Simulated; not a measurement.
Neutral ytterbium, configuration [Xe] 4f12.5 5d1.5 6s2 (fractional occupations, a model configuration). Calculated with a radial shooting solver on a logarithmic mesh with Libxc functionals: scalar-relativistic Kohn-Sham, SCAN, spin-unpolarised, spherical densities, finite nucleus; meta-GGA in the generalised Kohn-Sham scheme; Fermi nuclear charge, rms radius 5.3108 fm.

X-ray form factor f0, the Fourier transform of the density (f0(0) = 70):

sin(theta)/lambda (1/angstrom),f0 (electrons)
0.05,68.724
0.1,65.737
0.15,62.268
0.2,58.789
0.25,55.352
0.3,51.991
0.4,45.750
0.5,40.388
0.6,35.865
0.8,28.714
1,23.510
1.25,19.188
1.5,16.504
2,13.016

The run behind this took 0.12 s of wall time on one thread (processor not recorded).
